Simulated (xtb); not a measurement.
CH₃ (SMILES [CH3]), doublet, at a GFN2-xTB geometry, atoms displaced at random by about 0.1 Å a coordinate.

The xtb input:
```
$ xtb mol.xyz --gfn 2 --uhf 1 --opt --json

# file mol.xyz
4

C     -0.00325415    -0.06232390    -0.13498588
H     -0.06200346     1.06504231     0.05734683
H      1.03337171    -0.46731221     0.15300748
H     -0.83492470    -0.59942044     0.05442976
```

**Question.** What does this run give for the dipole moment, total energy at the end of the optimisation?

**Answer.** 
| Item | Value |
|---|---|
| dipole moment | 0.005 D (zero by symmetry for planar CH₃; the rest is left by the optimiser's finite threshold) |
| total energy at the end of the optimisation | -3.5630 Eh |
